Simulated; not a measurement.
An input meant for MoO2(NH2)2 (MoN₂O₂H₄) (charge 0, singlet; with a point charge).

```yaml
crystal:
  periodic: [false, false, false]
  atoms:
    - {symbol: Mo, position_ang: [0.538075, 0.000745, 0.370950]}
    - {symbol: O, position_ang: [0.481739, 0.004022, 2.051472]}
    - {symbol: O, position_ang: [2.088826, -0.000472, -0.279061]}
    - {symbol: N, position_ang: [-0.358306, 1.591808, -0.250299]}
    - {symbol: H, position_ang: [-0.121511, 2.082939, -1.107327]}
    - {symbol: H, position_ang: [-1.074549, 2.085193, 0.274453]}
    - {symbol: N, position_ang: [-0.358300, -1.592796, -0.243928]}
    - {symbol: H, position_ang: [-1.074203, -2.084372, 0.282975]}
    - {symbol: H, position_ang: [-0.121771, -2.087067, -1.099225]}
basis:
  gaussian: {orbitals: def2-mTZVP, final_grid: {core_spheres: 8, valence_spheres: 7, degree: 23}, point_charges: [{charge: -1.00, position_ang: [4.641, 0.093, 0.656]}]}
total_charge: -3
magnetization: {spin_polarized: true, initial_magnetization: 1}
hamiltonian: {xc: {name: SVWN5}}
```

```sh
$ dft run in.yaml --threads 2 --pin off --events-out ev --progress --plain --max-ram 4352MiB
```

Shortened log:

```
Functional definition: SVWN5
1051 factors; their error is unknown
mean field evaluation 1: about -8827.6635 eV, gradient 1.1e2 eV
mean field evaluation 2: about -8017.1240 eV, gradient 4.0e2 eV
mean field evaluation 4: about -8796.8693 eV, gradient 1.6e2 eV
mean field evaluation 8: about -8923.2967 eV, gradient 4.7e0 eV
mean field evaluation 16: about -8923.7011 eV, gradient 1.8e-5 eV
mean field evaluation 32: about -8921.2501 eV, gradient 1.6e1 eV
mean field evaluation 64: about -8923.5434 eV, gradient 3.1e0 eV
mean field evaluation 96: about -8922.8238 eV, gradient 2.0e0 eV
mean field evaluation 128: about -8923.5959 eV, gradient 5.5e-1 eV
mean field -8923.70107236 eV, -327.9399657075 hartree, gradient 5.2e-6 eV, S^2 1.287191; 10 other end points of the search recorded, 0 dependent functions left out
reference -8923.70111118 eV, -327.9399671339 hartree; 26, 25 occupied and 105, 106 virtual orbitals, 1051 factors
Total energy: -8923.70111118 eV, -327.9399671339 hartree
```

(1) Something in this input is off. What?

## Answers

(1) The charge is far from what the species holds (-3 typed, 0 meant). Self-consistency was reached. The result belongs to that input, not to the species as meant. The highest occupied level of an anion often lies above zero with these methods, and sets without diffuse functions describe the outer electron poorly. The charge -3 doublet is spin-contaminated (final ⟨S²⟩ up to 1.29, 0.75 for a pure state).

Timing: the calculation behind this (9 atoms in its input) took 15 s (wall time) on 2 threads of Arm Neoverse V1. The host was shared with other jobs. The program was a development build.
